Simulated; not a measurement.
Ta+, 72 electrons, occupied as [Xe] 4f14 5d2.75 6s1 5f0.25 (fractional occupations, a model configuration).

All-electron calculation, scalar-relativistic Kohn-Sham, PBE, spin-polarised, spherical densities, point nucleus; open shells are filled with parallel spins first (spin-orbit coupling, left out, can overturn this in heavy ions). Program: a radial shooting solver on a logarithmic mesh with Libxc functionals.

Energy parts (hartree):
| part | energy |
|---|---|
| total | -15604.2380 |
| kinetic | 17147.8386 |
| electron-nucleus | -38517.8934 |
| Hartree | 6080.7498 |
| exchange-correlation | -314.9330 |

Orbitals (lengths in bohr, moments of r in powers of bohr; <r^-3> diverges for s and p1/2):
\begin{tabular}{lrrrrr}
orbital & occ. & eigenvalue (hartree) & <r^4> & <r^-3> & <1/r> \\ \hline
1s up & 1 & -2476.209 & 6.200e-07 & - & 85.47 \\
1s down & 1 & -2476.208 & 6.200e-07 & - & 85.47 \\
2s up & 1 & -425.7066 & 0.00009378 & - & 19.97 \\
2s down & 1 & -425.7025 & 0.00009378 & - & 19.97 \\
2p up & 3 & -373.0669 & 0.00007326 & 18750 & 18.15 \\
2p down & 3 & -373.0637 & 0.00007326 & 18750 & 18.15 \\
3s up & 1 & -97.77409 & 0.003462 & - & 7.390 \\
3s down & 1 & -97.77318 & 0.003462 & - & 7.390 \\
3p up & 3 & -82.12036 & 0.003713 & 4159 & 6.836 \\
3p down & 3 & -82.11927 & 0.003713 & 4159 & 6.836 \\
3d up & 5 & -63.86829 & 0.002875 & 537.4 & 6.463 \\
3d down & 5 & -63.86583 & 0.002875 & 537.4 & 6.463 \\
4s up & 1 & -20.19653 & 0.08197 & - & 3.135 \\
4s down & 1 & -20.19329 & 0.08196 & - & 3.135 \\
4p up & 3 & -15.06252 & 0.1094 & 959.7 & 2.851 \\
4p down & 3 & -15.05946 & 0.1093 & 959.5 & 2.851 \\
4d up & 5 & -8.49433 & 0.1634 & 105.6 & 2.532 \\
4d down & 5 & -8.49050 & 0.1629 & 105.6 & 2.532 \\
4f up & 7 & -1.23973 & 0.7048 & 17.22 & 1.998 \\
4f down & 7 & -1.22939 & 0.6583 & 17.34 & 2.007 \\
5s up & 1 & -3.02947 & 2.775 & - & 1.208 \\
5s down & 1 & -2.98761 & 2.694 & - & 1.217 \\
5p up & 3 & -1.80142 & 5.673 & 130.8 & 1.009 \\
5p down & 3 & -1.74254 & 5.434 & 134.6 & 1.021 \\
5d up & 2.75 & -0.47503 & 45.51 & 6.117 & 0.6342 \\
5d down & 0 & -0.38685 & 43.77 & 6.460 & 0.6451 \\
5f up & 0.25 & -0.06723 & 24040 & 0.005696 & 0.1087 \\
6s up & 1 & -0.49908 & 145.4 & - & 0.4276 \\
\end{tabular}

The highest occupied level is 5f up at -1.829 eV. The configuration is held as typed, so some empty levels lie below it. Summed over all electrons, <r^2> = 82.57 bohr^2, which gives a Langevin (diamagnetic) susceptibility term of -65.4 x 10^-6 cm^3/mol.

The calculation behind this needed 0.42 s of wall time on one thread (processor not recorded).
